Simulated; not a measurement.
Consider the redistribution: `C#CB[SiH2][SeH]` + `[CH3][In]([F])[F]` → `[F][In]([F])[SeH]` + `C#CB[SiH2]C`.

Isolated molecules relaxed with PBE0-D4/def2-TZVP; ΔE leaves out vibrations. CCSD(T)/CBS adds triple-zeta CCSD(T) − MP2 to the extrapolated MP2 energy (def2 sets, frozen cores). DFT in def2-TZVPP. def2 core potentials past Kr. For In, Se outer-core shells are correlated without core-valence functions, which leaves a few kJ/mol of doubt a bond. Scalar relativity is left out up to krypton. Each species was taken in one conformer, which may not be the lowest. Close contacts that the SMILES don't draw, and that count in the energies: Se···B 2.28 Å in `C#CB[SiH2][SeH]`.

`C#CB[SiH2][SeH]`:

Cartesian coordinates in Å:
```
C 0.414 0.739 -2.416
C 0.625 0.355 -1.291
B 0.879 -0.091 0.139
Si -0.353 0.381 1.588
Se -0.506 -1.818 0.694
H 0.242 1.076 -3.412
H 1.949 -0.484 0.503
H -0.012 0.224 3.022
H -1.677 1.025 1.415
H -1.561 -1.407 -0.242
```

`[CH3][In]([F])[F]`:

```xyz
7

C    -0.942   -0.462    0.287
In    0.893    0.432   -0.270
F     1.392    2.298   -0.056
F     2.412   -0.452   -1.098
H    -0.852   -1.543    0.211
H    -1.181   -0.170    1.309
H    -1.723   -0.103   -0.382
```

`[F][In]([F])[SeH]`:

Z-matrix (Å, degrees):
```
In
F 1 1.934
Se 1 2.459 2 124.0
F 1 1.932 2 111.5 3 180.0
H 3 1.471 1 89.9 2 -0.0
```

`C#CB[SiH2]C`:

```xyz
12

C    -2.238    1.369   -1.099
C    -1.726    0.295   -0.871
B    -1.039   -0.998   -0.562
Si    0.757   -1.032    0.353
C     1.448    0.661    0.760
H    -2.700    2.307   -1.306
H    -1.577   -2.022   -0.868
H     0.614   -1.845    1.599
H     1.702   -1.777   -0.533
H     0.769    1.204    1.422
H     2.419    0.586    1.254
H     1.570    1.254   -0.149
```

| level | ΔE (kJ/mol) |
| --- | --- |
| PBE-D4 | -18.3 |
| PBE0 | -30.7 |
| SCS-MP2/def2-TZVPP | -31.9 |
| CCSD(T)/def2-TZVPP | -32.4 |
| HF/def2-QZVPP | -101.0 |
| MP2/def2-QZVPP | -19.6 |
| SCS-MP2/def2-QZVPP | -34.1 |
| MP2/CBS(def2) | -20.3 |

**Question.** What does CCSD(T)/CBS give? (Best estimate.)

**Answer.** The program gave: -34.9 kJ/mol. The listed levels differ from it by 16.6, 4.2, 3.0, 2.5, -66.1, 15.3, 0.8, 14.6 kJ/mol.

Largest T1 diagnostic among the species: 0.016.

From PBE to PBE0 (25 % exact exchange), in def2-TZVPP and without D4, ΔE moves by −8.5 kJ/mol. The D4 term adds +6.9 kJ/mol with B3LYP and +3.2 kJ/mol with PBE0; it sums over pairs of atoms, weighted by their polarisabilities, and B3LYP, whose exchange is more repulsive, gets the larger term.

B3LYP here is the variant with VWN-RPA as its local correlation; programs differ in this.

CCSD(T)/CBS has its own doubt, a few kJ/mol and more with outer-core shells, so smaller differences from it don't rank the levels.

Wall-clock times of runs on species here (5 to 12 atoms): PBE-D4/def2-TZVPP single point (4 runs), 1.4 to 3.2 s each on 2 to 4 threads; PBE0-D4/def2-TZVPP single point (4 runs), 1.6 to 4.1 s each on 2 to 4 threads; CCSD(T)/def2-QZVPP single point, 15 s on one NVIDIA H100 GPU, with 2 threads; PBE0-D4/def2-TZVP relaxation (4 runs), 14 to 45 s each on 2 to 4 threads; CCSD(T)/def2-TZVPP single point (4 runs), 3.9 s to 3.4 min each on 2 to 4 threads, plus one NVIDIA H100 GPU for one of the runs; PBE0-D4/def2-TZVP vibrational analysis (3 runs), 59 s to 3.3 min each on 2 to 4 threads. They ran on various AMD EPYC and Arm Neoverse processors. The hosts and some GPUs were shared, and the program was a development build.
